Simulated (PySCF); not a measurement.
Isomers of C2H7NSi. Method: PySCF, PBE0-D3(BJ)/def2-SVP geometry optimisation, gas phase. Energies are electronic, without zero-point or thermal terms, for one conformer each. No frequencies were run at this level. Point groups hold within 0.08 Å.

Question: Rank from lowest to highest electronic energy at this level (kcal/mol).
A. `C/C=N\[SiH3]`
B. `[CH2:1]=[CH:2][SiH2:3][NH2:4]` with C1–C2–Si3–N4 125°, C2–Si3–N4–H 161° and -58°
C. `C/N=C/[SiH3]`
D. `[CH2:1]=[N:2][SiH2:3][CH3:4]` with C1–N2–Si3–C4 122°

Answer: B (0.0), D (2.8), A (6.9), C (23.8).

As drawn, the lowest has an N–H bond and a C=C bond outside aromatic rings, which the highest lacks; the highest has a C=N bond, which the lowest lacks.

| SMILES | E (Eh) | E rel (kcal/mol) | dipole (D) | point group | A, B, C (MHz) |
| --- | --- | --- | --- | --- | --- |
| C=C[SiH2]N | -424.19349 | 0.0 | 1.15 | C1 | 15255, 3119, 2885 |
| C=N[SiH2]C | -424.18895 | 2.8 | 1.13 | C1 | 14612, 3323, 3015 |
| C/C=N\[SiH3] | -424.18242 | 6.9 | 2.15 | Cs | 14656, 3266, 2806 |
| C/N=C/[SiH3] | -424.15549 | 23.8 | 1.49 | near Cs | 30144, 2443, 2356 |

How do the relative energies change in single points at PBE0/pcSseg-1 (no added dispersion term) on the same geometries?

| SMILES | PBE0-D3(BJ)/def2-SVP (kcal/mol) | PBE0/pcSseg-1 (kcal/mol) | shift |
| --- | --- | --- | --- |
| C=C[SiH2]N | 0.0 | 0.0 | 0.0 |
| C=N[SiH2]C | 2.8 | 3.5 | +0.7 |
| C/C=N\[SiH3] | 6.9 | 8.4 | +1.5 |
| C/N=C/[SiH3] | 23.8 | 24.4 | +0.6 |

Each column counts from its own lowest isomer. The order is unchanged; the largest shift is 1.5 kcal/mol.

As an exercise, what shares would exp(−E/RT) give at 500 K from these electronic energies alone (no entropy, no degeneracies)?

RT = 0.994 kcal/mol: C=C[SiH2]N 94.5 %, C=N[SiH2]C 5.4 %, C/C=N\[SiH3] 0.1 %, C/N=C/[SiH3] under 0.1 %.

Wall time of the runs with 11 atoms in the input: PBE0/pcSseg-1 NMR shielding (4 runs), 6.2 to 8.1 s each; PBE0-D3(BJ)/def2-SVP geometry optimisation (4 runs), 16 to 23 s each. They ran on one thread of Arm Neoverse V1 (where recorded). Each time covers all that its run computed. Some hosts were shared, so the times are rough.
